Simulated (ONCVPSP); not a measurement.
# Building the ONCV potential for Cs (LDA (Perdew-Wang 92), scalar-relativistic).

| Quantity | Value |
| --- | --- |
| Element | Cs |
| Generator | ONCVPSP 4.0.1 |
| Type | optimised norm-conserving Vanderbilt (ONCV) |
| Functional | LDA (Perdew-Wang 92) |
| Relativity | scalar-relativistic |
| Frozen core | [Xe] |
| Valence charge | 1 |
| Reference configuration | 6s1 |
| Partial waves | 6s: rc 4.00 bohr, ncon 5, nbas 9, qcut 1.5 1/bohr, 1 projector; p scattering state at 0.28 Ha: rc 4.20 bohr, ncon 3, nbas 8, qcut 1.7 1/bohr, 2 projectors, debl 0.9 Ha; d scattering state at 0.17 Ha: rc 3.35 bohr, ncon 4, nbas 7, qcut 2.5 1/bohr, 1 projector |
| Local potential | polynomial inside 2.70 bohr (lpopt 5, dvloc0 0 Ha) |
| Core correction | none |

In the d channel the program set the typed energies aside and used 0.050 Ha.

All-electron outer shells of the reference configuration (LDA (PZ), scalar-relativistic, ld1.x):

| shell | level (eV) | outermost node (bohr) | outermost maximum (bohr) |
| --- | --- | --- | --- |
| 6s | -2.23 | 2.10 | 4.68 |

What the tests gave:

```
Cutoffs needed      : 0.9 Ha and 4.1 Ha (the cutoffs (Ha) at which the residual kinetic energy of the hardest occupied pseudo-wave falls to 1 and 0.1 mHa per electron) The cutoffs count occupied waves only; projector 2 of the p channel, the hardest unoccupied one, needs 8 Ha at the loose tolerance.
Ghost test          : ghosts flagged at negative energy: s at -22.9 eV; GHOST(+) flagged for p at 25.7 eV; a true bound ghost makes a file unfit for plane-wave use
Configuration tests : 1 of 2 tests not solved or not reliable
```

Generation and tests took about 4.3 s on one core of a shared server CPU.
